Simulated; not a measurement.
Problem. The mean radii <r> (bohr) of the occupied orbitals of an atom or ion are listed with their occupations. All-electron calculation, scalar-relativistic Kohn-Sham, LDA (Slater exchange, VWN5 correlation), spin-polarised, spherical densities, finite nucleus; Fermi nuclear charge, rms radius of each element as measured or else 0.836 A^(1/3) + 0.57 fm. Program: a radial shooting solver on a logarithmic mesh with Libxc functionals.

orbital  occ.      <r>
1s up       1  0.01457
1s down     1  0.01457
2s up       1  0.06124
2s down     1  0.06124
2p up       3  0.05641
2p down     3  0.05641
3s up       1   0.1580
3s down     1   0.1580
3p up       3   0.1612
3p down     3   0.1612
3d up       5   0.1463
3d down     5   0.1463
4s up       1   0.3440
4s down     1   0.3440
4p up       3   0.3687
4p down     3   0.3687
4d up       5   0.3840
4d down     5   0.3839
4f up       7   0.3865
4f down     7   0.3863
5s up       1   0.7251
5s down     1   0.7248
5p up       3   0.8114
5p down     3   0.8112
5d up       5   0.9458
5d down     4   0.9462

Name the element and its charge. Open shells, if any, are filled with parallel spins first.

Solution. Z = 88, radium, charge +11: Ra11+ in [Xe] 4f14 5d9. The 1s radius gives Z: for a bare nucleus <r> = (2 gamma + 1)/(2Z) with gamma = sqrt(1 - (Z/c)^2), 0.01439 bohr for Z = 88, and screening makes it slightly larger (0.01457 here). The occupations add up to 77, and the charge is Z minus that.

Cost: the calculation behind this took 0.28 s (wall time) on one thread (processor not recorded).
